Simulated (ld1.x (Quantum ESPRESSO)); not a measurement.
Pseudopotential generation for europium: TM, PBE, scalar-relativistic.

```
Element                 : europium
Generator               : ld1.x (Quantum ESPRESSO) 7.5
Type                    : norm-conserving Troullier–Martins (Kleinman–Bylander form)
Functional              : PBE
Relativity              : scalar-relativistic
Frozen core             : [Kr] 4d10
Valence charge          : 17
Reference configuration : 4f6.5 5s2 5p6 5d0.5 6s2 6p0
Partial waves           : 5s (bound): rc 1.70 bohr; 5p (bound): rc 2.55 bohr; 4f (bound): rc 1.55 bohr; 5d (bound): rc 3.70 bohr
Local potential         : the d channel
Core correction         : Bessel-smoothed model core, default radius (core density twice the valence density)
```

Occupied shells without a wave of their own: 6s. They enter only through the test configuration that unscreens the potential, and ld1.x also counts them in the model core charge.

All-electron outer shells of the reference configuration (PBE, scalar-relativistic, ld1.x):

```csv
shell,level (eV),outermost node (bohr),outermost maximum (bohr)
4p,-261.68,0.30,0.55
4d,-138.06,0.27,0.57
5s,-46.45,0.67,1.23
5p,-25.22,0.72,1.39
4f,-5.42,–,0.59
6s,-3.87,1.65,3.51
5d,-2.11,0.81,2.05
6p,-1.28,1.99,4.74
```

(1) Does this generation succeed?

## Answers

(1) No. ld1.x (Quantum ESPRESSO) 7.5 stopped with "run_pseudo: Errors in PS-KS equation": the pseudo-atom solver did not find the valence states with the expected number of nodes, which is the usual sign of a ghost state. Before that it printed "Warning: n=2, l=0 expected 1 nodes, found 2".

The run behind this lasted 1.8 s of wall time on one thread (processor not recorded).
